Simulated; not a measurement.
Input (PBE0/def2-SVP):

Input:
```yaml
crystal:
  periodic: [false, false, false]
  atoms:
    - {symbol: C, position_ang: [-2.22242270, 0.37209345, -0.23874821]}
    - {symbol: C, position_ang: [-0.94632448, -0.26112626, 0.23295157]}
    - {symbol: O, position_ang: [0.19165250, 0.50256983, -0.40581113]}
    - {symbol: C, position_ang: [1.39909688, 0.22359810, -0.21483914]}
    - {symbol: O, position_ang: [1.87681025, -0.71014174, 0.51736847]}
    - {symbol: H, position_ang: [-2.31943113, 0.30384028, -1.32105929]}
    - {symbol: H, position_ang: [-3.05412410, -0.16974955, 0.21508881]}
    - {symbol: H, position_ang: [-2.28309718, 1.41410436, 0.07108766]}
    - {symbol: H, position_ang: [-0.79981487, -0.16988556, 1.30981547]}
    - {symbol: H, position_ang: [-0.83660099, -1.29396637, -0.09965610]}
    - {symbol: H, position_ang: [2.13755298, 0.83842824, -0.72445119]}
    - {symbol: H, position_ang: [1.22571516, -1.26958782, 0.98053060]}
basis:
  gaussian:
    orbitals: def2-SVP
hamiltonian:
  xc: {name: PBE0}
total_charge: 1
```

End of the output:

```
integrals: 0.04 GiB planned
1166 factors; their error is unknown
mean field: 0.36 GiB planned
mean field evaluation 1: about -7287.9128 eV, gradient 7.0e1 eV
mean field evaluation 2: about -7283.7578 eV, gradient 8.5e1 eV
mean field evaluation 4: about -7297.8625 eV, gradient 4.2e0 eV
mean field evaluation 8: about -7297.8877 eV, gradient 3.2e-1 eV
mean field evaluation 16: about -7297.8848 eV, gradient 5.6e-5 eV
mean field -7297.88482663 eV, -268.1923206948 hartree, gradient 5.6e-5 eV, S^2 0.000000; 0 other end points of the search recorded, 0 dependent functions left out
reference -7297.88485147 eV, -268.1923216076 hartree; 20, 20 occupied and 85, 85 virtual orbitals, 1166 factors
Total energy: -7297.88485147 eV, -268.1923216076 hartree
```
